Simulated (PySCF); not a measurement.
# A search over the determinants of TeAt

Unrestricted PBE0; basis Te def2-SVP with ECP28, At def2-SVP with ECP60; scalar-relativistic core potentials; PySCF 2.14. Outer shells of the fragments: Te 4d10 5s2 5p4; At 5d10 6s2 6p5.

Followed along the bond (rough minima from three points):

```
2Ms+1   unpaired  ⟨S²⟩ at the start  R at minimum (Å)  Te (eV)
    2        π ↑               0.75              2.77     0.00
    4  σ ↑, π ↑↑               3.76  none in the scan   ≤ 0.93
```

Solutions found at the starting distance of 2.745 Å, counted from the lowest of them; the search is not exhaustive and high or unbound solutions are not listed, so other states can lie among these:

```
2Ms+1   unpaired   term  E (eV)  ⟨S²⟩  ⟨Lz²⟩  μ (D)
    2        π ↑     ²Π    0.00  0.75   1.00   0.17
    4  σ ↑, π ↑↑    ⁴Σ⁻    1.29  3.76   0.00  -0.97
    2  σ ↓, π ↑↑  mixed    1.72  1.76   0.00  -0.82
    2  σ ↑, π ↑↓  mixed    1.75  1.76   2.01  -0.65
    2        σ ↑  mixed    2.49  0.84   2.00   0.03
    4  σ ↑, π ↑↑  mixed    3.40  3.75   2.01   2.80
```

A term symbol is given only where ⟨S²⟩ and ⟨Lz²⟩ are close to those of a pure state; real π, δ and φ orbitals otherwise mix terms. A positive dipole means Te(−)At(+).

These are scalar-relativistic numbers at best; spin–orbit coupling would shift them, the dissociation energy most. Counting both spins, an empty level lies below a filled one in some of these solutions, because spin and occupation are held.

Time and hardware: the PySCF run behind this (2 atoms in its input) took 9 s of wall time on one thread of Arm Neoverse V1. The host was shared with other jobs.
